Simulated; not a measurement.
Results of a calculation; reference values are marked as such.
Removal energies from the protactinium ion Pa13+, [Xe] 4f14 5d10, by Delta-SCF beside the eigenvalue of the level emptied. Code: a radial shooting solver on a logarithmic mesh with Libxc functionals. Model: Dirac Kohn-Sham, BLYP, spin-unpolarised, spherical densities, finite nucleus; Fermi nuclear charge, rms radius of each element as measured or else 0.836 A^(1/3) + 0.57 fm. Sub-shells are occupied by j as written (lower j first in brackets).

removed from,final configuration,Delta-SCF (eV),-eigenvalue (eV)
5d5/2,"[Xe] 4f14 5d(3/2: 4, 5/2: 5)",292.19,279.69
5d3/2,"[Xe] 4f14 5d(3/2: 3, 5/2: 6)",300.58,287.82
5p3/2,"[Kr] 4d10 4f14 5s2 5p(1/2: 2, 3/2: 3) 5d10",390.61,376.86
5p1/2,"[Kr] 4d10 4f14 5s2 5p(1/2: 1, 3/2: 4) 5d10",443.56,428.75

Cost: 5 timed runs behind this took 0.17 to 0.21 s of wall time each (median 0.18 s), on one thread (processor not recorded).
